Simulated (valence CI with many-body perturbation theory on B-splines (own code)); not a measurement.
# E1 transitions of Bk⁸³⁺

Computed by valence CI with perturbative core correlation (CI+MBPT): four valence electrons over a frozen Dirac-Fock core [Ne], a basis of 11 s, 11 p, 9 d, 7 f, 5 g, 2 h, 1 i functions for each j, with the one-electron correlation potential Σ1 (screened to all orders), the two-electron term Σ2, the three-electron term Σ3, Breit, model QED; selected single and double excitations, second order for the rest (own B-spline code, finite nucleus).

The last digits are not significant, and no measured levels were compared; by estimate large intervals hold to a few tenths of a per cent, small ones and those within an open d or f shell to about a per cent.

Lines 101 to 150 of 279 in falling wavelength, among levels below 30385 × 10³ cm⁻¹, chosen from the strongest by gf and those to the six lowest levels. Wavelengths and rates use the calculated energies. Electric multipoles are in the length gauge, E1 and E2 with the static RPA response of the core. Weak lines are less certain than strong ones. Lines between different terms over intervals too small for the method are left out, as are lines whose strength nearly cancels. The highest levels of a list are the least certain.

Levels are named by their leading jj configuration (3d3/2^4 stands for four electrons in 3d with j = 3/2), which in mixed levels can hold well under half, so a name can repeat and another be missing. Letters in brackets count levels of one name in rising energy.

```csv
λ vac (Å),Upper,Lower,A (s⁻¹),S (a.u.)
19.75,(3s 3p1/2 3p3/2 3d5/2) J=2 [c],(3s 3p1/2 3p3/2^2) J=2 [b],4.47e+11,8.49e-03
19.73,(3s 3p1/2 3p3/2 3d5/2) J=1 [b],(3s 3p1/2 3p3/2^2) J=0,7.69e+11,8.74e-03
19.71,(3s 3p1/2 3p3/2 3d5/2) J=3 [d],(3s 3p1/2 3p3/2^2) J=2 [b],1.41e+12,3.72e-02
19.62,(3s^2 3p3/2 3d5/2) J=3,(3s^2 3p3/2^2) J=2,2.30e+12,6.01e-02
19.56,(3s^2 3d3/2 3d5/2) J=4,(3s^2 3p3/2 3d3/2) J=3,1.29e+12,4.28e-02
19.50,(3s 3p1/2 3p3/2 3d5/2) J=4 [c],(3s 3p1/2 3p3/2^2) J=3,1.05e+12,3.47e-02
19.34,(3s 3p1/2 3p3/2 3d5/2) J=3 [b],(3s 3p1/2 3p3/2^2) J=2 [a],2.04e+11,5.09e-03
19.28,(3s 3p1/2^2 3d5/2) J=2,(3s 3p1/2^2 3p3/2) J=2,1.76e+11,3.11e-03
19.13,(3s^2 3p3/2 3d5/2) J=1,(3s^2 3p3/2^2) J=2,1.77e+11,1.83e-03
18.84,(3s 3p1/2 3p3/2 3d5/2) J=3 [d],(3s 3p1/2 3p3/2^2) J=3,1.10e+11,2.54e-03
18.77,(3s 3p1/2 3p3/2 3d5/2) J=3 [c],(3s 3p1/2 3p3/2^2) J=2 [a],2.53e+11,5.78e-03
11.60,(3s^2 3p3/2^2) J=2,(3s^2 3p1/2 3d3/2) J=2,2.70e+09,1.04e-05
11.50,(3s^2 3p3/2^2) J=2,(3s 3p1/2^2 3p3/2) J=1,2.49e+10,9.35e-05
11.20,(3s^2 3p3/2^2) J=0,(3s 3p1/2^2 3p3/2) J=1,2.25e+10,1.56e-05
11.17,(3s^2 3p3/2^2) J=2,(3s 3p1/2^2 3p3/2) J=2,8.68e+09,2.99e-05
7.793,(3s 3p1/2 3p3/2 3d3/2) J=2 [a],(3s^2 3p1/2 3d3/2) J=2,4.70e+11,5.49e-04
7.774,(3s 3p1/2 3p3/2^2) J=2 [a],(3s^2 3p1/2 3p3/2) J=2,1.09e+11,1.27e-04
7.759,(3s 3p1/2 3p3/2 3d5/2) J=2 [a],(3s^2 3p1/2 3d5/2) J=2,3.06e+12,3.52e-03
7.746,(3s 3p1/2 3p3/2 3d3/2) J=2 [a],(3s 3p1/2^2 3p3/2) J=1,6.81e+11,7.81e-04
7.745,(3s 3p1/2 3p3/2 3d3/2) J=1 [a],(3s^2 3p1/2 3d3/2) J=2,2.97e+11,2.04e-04
7.716,(3s 3p1/2 3p3/2^2) J=2 [a],(3s^2 3p1/2 3p3/2) J=1,5.89e+12,6.68e-03
7.713,(3s 3p1/2 3p3/2 3d3/2) J=0,(3s 3p1/2^2 3p3/2) J=1,2.57e+11,5.83e-05
7.706,(3s 3p1/2 3p3/2 3d3/2) J=2 [c],(3s^2 3p1/2 3d3/2) J=1,2.16e+12,2.44e-03
7.705,(3s 3p1/2 3p3/2 3d3/2) J=3 [a],(3s^2 3p1/2 3d3/2) J=2,3.24e+11,5.12e-04
7.699,(3s 3p1/2 3p3/2 3d3/2) J=1 [a],(3s 3p1/2^2 3p3/2) J=1,5.35e+07,3.62e-08
7.643,(3s 3p1/2 3p3/2 3d5/2) J=3 [b],(3s^2 3p1/2 3d5/2) J=3,3.02e+12,4.66e-03
7.640,(3s 3p1/2 3d3/2^2) J=2 [a],(3s 3p1/2^2 3d3/2) J=2,1.14e+12,1.25e-03
7.639,(3s 3p1/2 3p3/2^2) J=3,(3s^2 3p1/2 3p3/2) J=2,4.13e+12,6.36e-03
7.614,(3s 3p1/2 3p3/2 3d5/2) J=4 [b],(3s^2 3p1/2 3d5/2) J=3,1.87e+12,3.67e-03
7.596,(3p1/2^2 3p3/2^2) J=2,(3s^2 3p1/2 3d3/2) J=2,5.62e+11,6.08e-04
7.595,(3s 3p1/2 3p3/2 3d3/2) J=2 [a],(3s 3p1/2^2 3p3/2) J=2,5.20e+10,5.62e-05
7.590,(3s 3p1/2 3p3/2 3d5/2) J=2 [b],(3s^2 3p1/2 3d5/2) J=3,3.83e+12,4.13e-03
7.559,(3s 3p1/2 3p3/2 3d3/2) J=2 [d],(3s^2 3p1/2 3d3/2) J=1,1.47e+13,1.56e-02
7.552,(3s 3p1/2 3p3/2 3d5/2) J=3 [c],(3s^2 3p1/2 3d5/2) J=3,1.14e+12,1.70e-03
7.551,(3p1/2^2 3p3/2^2) J=2,(3s 3p1/2^2 3p3/2) J=1,7.62e+12,8.10e-03
7.550,(3s 3p1/2 3p3/2 3d3/2) J=1 [a],(3s 3p1/2^2 3p3/2) J=2,4.56e+11,2.91e-04
7.536,(3s 3p1/2 3p3/2 3d5/2) J=4 [c],(3s^2 3p1/2 3d5/2) J=3,9.97e+12,1.90e-02
7.536,(3s 3p1/2 3p3/2 3d5/2) J=3 [c],(3s^2 3p1/2 3d5/2) J=2,1.64e+13,2.43e-02
7.533,(3s 3p1/2 3p3/2 3d3/2) J=1 [d],(3s^2 3p1/2 3d3/2) J=1,5.19e+12,3.28e-03
7.532,(3s 3p1/2 3p3/2^2) J=0,(3s^2 3p1/2 3p3/2) J=1,6.20e+12,1.31e-03
7.512,(3s 3p1/2 3p3/2 3d3/2) J=3 [a],(3s 3p1/2^2 3p3/2) J=2,5.26e+11,7.71e-04
7.511,(3s^2 3d3/2^2) J=0 [a],(3s^2 3p1/2 3d3/2) J=1,1.12e+13,2.35e-03
7.508,(3s 3p1/2 3p3/2 3d3/2) J=2 [b],(3s^2 3p1/2 3d3/2) J=2,8.73e+12,9.11e-03
7.506,(3s 3p1/2 3p3/2^2) J=2 [b],(3s^2 3p1/2 3p3/2) J=2,1.12e+13,1.17e-02
7.503,(3s 3p1/2 3p3/2 3d5/2) J=1 [b],(3s^2 3p1/2 3d5/2) J=2,6.73e+12,4.21e-03
7.491,(3s 3p1/2 3d3/2^2) J=3,(3s 3p1/2^2 3d3/2) J=2,1.85e+12,2.69e-03
7.488,(3s 3p1/2^2 3p3/2) J=1,(3s^2 3p1/2^2) J=0,5.29e+12,3.29e-03
7.486,(3s 3p1/2 3p3/2^2) J=1 [a],(3s^2 3p1/2 3p3/2) J=2,1.09e+09,6.76e-07
7.466,(3p1/2^2 3p3/2 3d3/2) J=0,(3s 3p1/2^2 3d3/2) J=1,3.52e+12,7.24e-04
7.466,(3p1/2^2 3p3/2 3d3/2) J=1,(3s 3p1/2^2 3d3/2) J=2,3.54e+12,2.18e-03
```

Time and hardware: the calculation behind this needed 3.4 min of wall time on one thread of Arm Neoverse V1. The host was shared, so the time is rough.
